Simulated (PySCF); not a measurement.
How methods differ on the excitation energy of Rn

Rn [Rn] (1S) → Rn [Xe] 4f14 5d10 6s1 6p6 7p1 (3P), as a difference of total energies. Calculation: PySCF 2.14, in aug-cc-pwCVTZ-DK3 with one added diffuse shell each of s, d, f type (12s10p9d6f1g, 138 functions); scalar relativity by spin-free X2C-1e. The calculations carry no spin-orbit coupling.

```
 method  excitation energy (eV)
    UHF                  26.270
  TPSSh                  24.458
r2SCANh                  24.864
```

The upper state lies above the first ionisation limit, where it may autoionise and the basis confines it. A Rydberg-like electron needs more diffuse functions than a valence basis has.

The promoted electron is Rydberg-like, and one or two diffuse shells describe it only roughly, which tends to raise the upper state.
